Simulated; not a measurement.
All-electron atom: neutral dysprosium in [Xe] 4f10.25 6s1.75 (fractional occupations, a model configuration). Calculated with a radial shooting solver on a logarithmic mesh with Libxc functionals: scalar-relativistic Kohn-Sham, PBE, spin-polarised, spherical densities, point nucleus; open shells are filled with parallel spins first (spin-orbit coupling, left out, can overturn this in heavy ions).

X-ray form factor f0, the Fourier transform of the density (f0(0) = 66):

sin(theta)/lambda (1/angstrom)  f0 (electrons)
0.05                                    64.707
0.1                                     61.809
0.15                                    58.473
0.2                                     55.014
0.25                                    51.526
0.3                                     48.143
0.4                                     42.086
0.5                                     37.084
0.6                                     32.923
0.8                                     26.376
1                                       21.731
1.25                                    18.010
1.5                                     15.641
2                                       12.092

Cost: the calculation behind this took 1 s (wall time) on one thread of Arm Neoverse V2. The host was shared, so the time is rough.
